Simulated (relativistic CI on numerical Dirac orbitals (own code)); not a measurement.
## Lv42+: computed level list

These numbers are calculated, not measured: Dirac-Coulomb-Breit CI, orbitals from a KLI potential per configuration, a model potential for QED, unscaled Slater integrals (own radial code, finite nucleus).

Configuration list (outside the closed core [Kr] 4d10 4f14): 5s2 5p6 5d6, 5s2 5p6 5d5 5f, 5s2 5p5 5d7, 5s2 5p6 5d5 5g, 5s2 5p6 5d5 6s, 5s2 5p5 5d6 5f, 5s 5p6 5d7, 5s2 5p6 5d4 5f 6s, 5s2 5p6 5d5 6p, 5s2 5p5 5d6 5g, 5s 5p6 5d6 5f, 5s2 5p6 5d4 6s 6p, 5s2 5p6 5d5 7s, 5s2 5p6 5d5 8s, 5s2 5p6 5d4 6s2, 5s2 5p6 5d3 5f 6s2, 5s2 5p6 5d3 5g 6s2, 5s2 5p5 5d4 5f 6s2, 5p6 5d8, 5p5 5d9, 5p5 5d8 5f. Double excitations out of closed p, d and f shells are left out; levels of such configurations are missing from the list, as are those of other unlisted configurations, and high levels can miss mixing partners. These lack a partner that the ground configuration has and come out too high: 5s2 5p5 5d6 5g.

The lowest level is 5s2 5p6 5d6 3F_4, with 42 % of that term; Hund's rules for 5s2 5p6 5d6 give 5D with J = 4, of which the calculation keeps J, while another term leads.

```csv
No.,Configuration,Term,J,E (cm⁻¹),%,Landé g,jj configuration (%)
1,5s2 5p6 5d6,3F,4,0,42,1.219,5d5/2^2 (99)
2,5s2 5p6 5d6,3P,2,23665,36,1.233,5d5/2^2 (99)
3,5s2 5p6 5d6,3P,0,86784,59,,5d5/2^2 (98)
4,5s2 5p6 5d6,5D,3,366197,55,1.321,5d3/2^3 5d5/2^3 (99)
5,5s2 5p6 5d6,5D,4,367853,46,1.192,5d3/2^3 5d5/2^3 (99)
6,5s2 5p6 5d6,5D,1,382395,40,1.210,5d3/2^3 5d5/2^3 (99)
7,5s2 5p6 5d6,3G,5,392294,62,1.133,5d3/2^3 5d5/2^3 (99)
8,5s2 5p6 5d6,3H,6,393675,63,1.100,5d3/2^3 5d5/2^3 (99)
9,5s2 5p6 5d6,3F,2,414537,46,1.004,5d3/2^3 5d5/2^3 (99)
10,5s2 5p6 5d6,3D,3,419068,33,1.066,5d3/2^3 5d5/2^3 (99)
11,5s2 5p6 5d6,3P,0,440950,55,,5d3/2^3 5d5/2^3 (97)
12,5s2 5p6 5d6,3P,1,459456,74,1.294,5d3/2^3 5d5/2^3 (99)
13,5s2 5p6 5d6,1G,4,462809,49,1.054,5d3/2^3 5d5/2^3 (99)
14,5s2 5p6 5d6,3F,3,464896,58,1.063,5d3/2^3 5d5/2^3 (99)
15,5s2 5p6 5d6,1D,2,465611,28,1.128,5d3/2^3 5d5/2^3 (97)
16,5s2 5p6 5d6,5D,2,751245,65,1.426,5d3/2^2 5d5/2^4 (99)
17,5s2 5p6 5d6,5D,0,759905,66,,5d3/2^2 5d5/2^4 (99)
18,5s2 5p6 5d6,3H,4,769096,41,1.111,5d3/2^2 5d5/2^4 (99)
19,5s2 5p6 5d6,5D,3,775047,36,1.204,5d3/2^2 5d5/2^4 (98)
20,5s2 5p6 5d6,3H,5,782103,62,1.091,5d3/2^2 5d5/2^4 (99)
21,5s2 5p6 5d6,1I,6,793096,63,1.057,5d3/2^2 5d5/2^4 (99)
22,5s2 5p6 5d6,3F,3,801965,44,0.997,5d3/2^2 5d5/2^4 (99)
23,5s2 5p6 5d6,3D,1,803712,51,0.982,5d3/2^2 5d5/2^4 (98)
24,5s2 5p6 5d6,1G,4,813478,48,1.041,5d3/2^2 5d5/2^4 (99)
25,5s2 5p6 5d6,3F,2,817375,35,1.051,5d3/2^2 5d5/2^4 (99)
26,5s2 5p6 5d6,3F,2,855663,61,0.925,5d3/2^2 5d5/2^4 (99)
27,5s2 5p6 5d6,3F,4,865740,62,1.162,5d3/2^2 5d5/2^4 (99)
28,5s2 5p6 5d6,1D,2,913979,72,1.027,5d3/2^2 5d5/2^4 (98)
29,5s2 5p6 5d6,1S,0,970289,77,,5d3/2^2 5d5/2^4 (98)
30,5s2 5p6 5d6,3P,1,1160301,57,1.497,5d3/2 5d5/2^5 (99)
```

Energies count from the lowest computed level. Filled j subshells are mostly left out of the jj labels.

The mean weight of the leading LS term, summed over parents, in these 30 levels is 53 %, and that of the leading jj configuration (from the same eigenvectors) 99 %, so jj coupling describes them better and the LS labels are nominal.

At this charge energies of transitions that change n are usually good to better than 1 %, and those within a shell (Δn = 0) to a few per cent.

LS names give the leading component of a level, which can be under half, so a name can repeat, a term be missing and a line seem to break the LS rules.

Cost: the calculation behind this needed 26 s (wall time) on one thread of Arm Neoverse N1. The host was shared, so the time is rough.
